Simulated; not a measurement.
A nudged elastic band was laid between two geometries of H6OSi3 (10 atoms, charge 0, multiplicity 1).

Method: UKS revPBE-D4/STO-3G.

```yaml
movable_images: 7
climbing_image: yes
spring: 5.0 eV/Å²
optimiser: quadratic models (default)
start_path: through a guess of the saddle point
force_threshold: 0.03 eV/Å
iteration_limit: 60
end_points: relaxed
```

Image 0:

```xyz
10
Properties=species:S:1:pos:R:3
O -0.229 1.607 -0.085
Si -0.990 0.309 -1.016
Si 0.197 -1.291 0.070
Si 0.859 0.687 0.963
H -0.752 0.497 -2.453
H -2.448 0.337 -0.841
H 1.177 -2.049 -0.704
H -0.538 -2.211 0.932
H 0.557 0.952 2.376
H 2.250 1.111 0.761
```

Image 8:

```xyz
10
Properties=species:S:1:pos:R:3
O 0.154 1.461 0.167
Si -0.700 0.244 -0.890
Si 0.277 -1.408 0.308
Si 1.442 0.404 1.262
H -0.260 0.577 -2.250
H -2.104 0.661 -0.805
H 0.916 -2.303 -0.659
H -0.777 -2.216 0.928
H 0.436 0.446 2.382
H 0.701 2.084 -0.440
```

Task: Which bonds break or form, and what moves?

Result: Bonds broken: Si4–H10. Bonds formed: O1–H10.

Task: What energy profile does the band end with?

Result: The run converged. The highest image is number 5 of 0 to 8, 64.1 kcal/mol above the first end and 26.9 kcal/mol above the last; the last end lies 37.2 kcal/mol above the first. Neighbouring images differ by up to 1.4 eV, so the band resolves the path poorly. A vibrational analysis at the climbing image gives one clearly imaginary mode, 1156i cm⁻¹: a first-order saddle point. The orbitals stay closed-shell, which can raise the energy where a bond breaks towards radicals; this wasn't checked here. Limits of this set-up: minimal basis.

```tsv
image	path coordinate (Å)	energy (kcal/mol)	Si4–H10 (Å)	O1–H10 (Å)
0	0.00	0.0	1.47	2.67
1	0.46	0.1	1.47	2.67
2	0.91	0.9	1.47	2.64
3	1.37	10.4	1.46	2.33
4	1.82	43.1	1.47	1.89
5	2.28	64.1	1.58	1.40
6	2.66	52.5	1.87	1.09
7	3.05	41.1	2.23	1.03
8	3.43	37.2	2.50	1.03
```

Task: What is the geometry of the highest image?

Result: 
```xyz
10
Properties=species:S:1:pos:R:3
O -0.189 1.559 0.206
Si -0.839 0.320 -0.942
Si 0.234 -1.344 0.155
Si 1.215 0.505 1.082
H -0.395 0.601 -2.310
H -2.298 0.465 -0.934
H 1.024 -2.235 -0.691
H -0.652 -2.170 0.972
H 0.800 0.621 2.501
H 1.185 1.626 -0.035
```

The run took 2.3 min on 1 thread of Intel(R) Xeon(R) 6975P-C (Granite Rapids) (shared host), peak memory 0.14 GiB.
